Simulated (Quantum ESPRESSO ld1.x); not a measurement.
Q: All-electron atom: the fermium ion Fm+ in [Hg] 5f12 6p5.75 7s1.25 (fractional occupations, a model configuration). Method: Dirac Kohn-Sham, relativistic LDA (MacDonald-Vosko exchange, VWN5 correlation), spin-unpolarised, spherical densities, point nucleus; open shells are shared between the two j in proportion to 2j + 1; computed with ld1.x of Quantum ESPRESSO 7.5.

Spin-orbit splittings of the eigenvalues, e(l+1/2) - e(l-1/2), with zeta = 2 splitting/(2l+1) and mean radii in bohr:

shell  occ.  splitting (eV)  zeta (eV)  <r> j=l-1/2  <r> j=l+1/2
2p        6            5755       3837      0.03973      0.05106
3p        6            1357      904.8       0.1213       0.1416
3d       10           262.2      104.9       0.1214       0.1272
4p        6           369.0      246.0       0.2769       0.3157
4d       10           65.81      26.32       0.3090       0.3201
4f       14           18.37      5.247       0.3024       0.3077
5p        6           96.25      64.16       0.5853       0.6670
5d       10           14.28      5.712       0.7287       0.7568
5f       12           1.978     0.5652        1.092        1.136
6p     5.75               ?          ?        1.402        1.686

Estimate the 6p splitting.

A: 14.64 eV (zeta = 9.763 eV).

Run time: the calculation behind this needed 1.1 s of wall time on one thread (processor not recorded).
